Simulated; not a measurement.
Values are calculated unless marked as measured or tabulated.
Lr36+, configuration [Kr] 4d10 4f14 5s2 5p5 (the NIST ground configuration).

Code: a radial shooting solver on a logarithmic mesh with Libxc functionals. Model: scalar-relativistic Kohn-Sham, PBE, spin-unpolarised, spherical densities, point nucleus.

Energy parts (eV):
| part | energy |
|---|---|
| total | -1005127.36 |
| kinetic | 1263616.52 |
| electron-nucleus | -2536913.15 |
| Hartree | 282686.40 |
| exchange-correlation | -14517.14 |

Orbitals (lengths in bohr, moments of r in powers of bohr; r(max) is where P^2 peaks; r(90%) holds 90 % of the orbital's charge):
orbital  occ.  eigenvalue (eV)    r(max)       <r^4>      <r>  r(90%)
1s          2        -155543.4  0.006451   1.031e-07  0.01138  0.0214
2s          2        -31389.65   0.04001  0.00001328  0.04775  0.0751
2p          6        -25016.52   0.03566  0.00001402  0.04633  0.0760
3s          2        -9056.414    0.1144   0.0004664   0.1237   0.182
3p          6        -7331.754    0.1204   0.0006206   0.1309   0.196
3d         10        -6116.976   0.09905   0.0004870   0.1199   0.185
4s          2        -3265.166    0.2527    0.008684   0.2633   0.376
4p          6        -2699.357    0.2759     0.01280   0.2884   0.415
4d         10        -2232.516    0.2774     0.01513   0.2959   0.435
4f         14        -1775.483    0.2344     0.01372   0.2812   0.427
5s          2        -1543.689    0.4963      0.1063   0.5015   0.699
5p          5        -1335.338    0.5481      0.1569   0.5516   0.771

The highest occupied level is 5p at -1335.3 eV. Summed over all electrons, <r^2> = 5.604 bohr^2, which gives a Langevin (diamagnetic) susceptibility term of -4.44 x 10^-6 cm^3/mol. For comparison, the ionisation energy in NIST's Atomic Spectra Database is 1320 eV (theoretical). In exact Kohn-Sham theory the highest level is minus the ionisation energy, but local and semilocal functionals leave it too shallow, through self-interaction and a potential that decays too fast; potentials with the right tail come closer. The density falls to 0.001 e/bohr^3 at r = 1.26 bohr.

Beside tabulated values, note that spin-unpolarised runs miss the spin-polarisation part of the exchange energy of open shells, and scalar-relativistic runs lack spin-orbit coupling.

The run behind this took 0.14 s on one thread (processor not recorded).
